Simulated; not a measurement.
Isoelectronic series with 86 electrons, all held in the configuration [Rn], which need not be the ground one along the series. All-electron calculation, Dirac Kohn-Sham, BLYP, spin-unpolarised, spherical densities, finite nucleus; Fermi nuclear charge, rms radius of each element as measured or else 0.836 A^(1/3) + 0.57 fm. Program: a radial shooting solver on a logarithmic mesh with Libxc functionals. Total energies (hartree) and mean radii <r> (bohr):

\begin{tabular}{lrrrrr}
ion & E (hartree) & 6p3/2 & 6p1/2 & 6s1/2 & 5d5/2 \\ \hline
Rn & -23613.1490 & 2.611 & 2.237 & 1.867 & 1.094 \\
Fr+ & -24319.4261 & 2.333 & 2.046 & 1.764 & 1.050 \\
Ra2+ & -25039.3600 & 2.140 & 1.899 & 1.672 & 1.010 \\
Ac3+ & -25773.4311 & 1.990 & 1.779 & 1.592 & 0.9740 \\
Th4+ & -26520.9960 & 1.869 & 1.679 & 1.520 & 0.9407 \\
Pa5+ & -27283.5612 & 1.768 & 1.592 & 1.455 & 0.9101 \\
U6+ & -28059.5846 & 1.680 & 1.516 & 1.397 & 0.8818 \\
Np7+ & -28851.4999 & 1.604 & 1.449 & 1.343 & 0.8554 \\
Pu8+ & -29657.0185 & 1.536 & 1.389 & 1.295 & 0.8308 \\
Am9+ & -30478.3903 & 1.476 & 1.335 & 1.250 & 0.8079 \\
Cm10+ & -31315.8291 & 1.421 & 1.285 & 1.208 & 0.7863 \\
Bk11+ & -32168.4386 & 1.371 & 1.239 & 1.170 & 0.7660 \\
Cf12+ & -33036.8175 & 1.325 & 1.197 & 1.134 & 0.7469 \\
Es13+ & -33921.6318 & 1.282 & 1.158 & 1.100 & 0.7288 \\
Fm14+ & -34822.7821 & 1.243 & 1.122 & 1.068 & 0.7117 \\
Md15+ & -35741.1090 & 1.207 & 1.088 & 1.038 & 0.6954 \\
No16+ & -36676.7253 & 1.173 & 1.056 & 1.010 & 0.6800 \\
Lr17+ & -37629.4807 & 1.141 & 1.026 & 0.9833 & 0.6653 \\
Rf18+ & -38600.7629 & 1.111 & 0.9972 & 0.9580 & 0.6512 \\
Db19+ & -39590.5120 & 1.083 & 0.9703 & 0.9339 & 0.6378 \\
Sg20+ & -40599.1676 & 1.056 & 0.9448 & 0.9109 & 0.6250 \\
Bh21+ & -41627.1948 & 1.031 & 0.9205 & 0.8890 & 0.6128 \\
Hs22+ & -42675.3652 & 1.007 & 0.8974 & 0.8680 & 0.6010 \\
\end{tabular}

Time and hardware: 23 timed runs behind this took 0.23 to 0.25 s of wall time each (median 0.24 s), on one thread (processor not recorded).
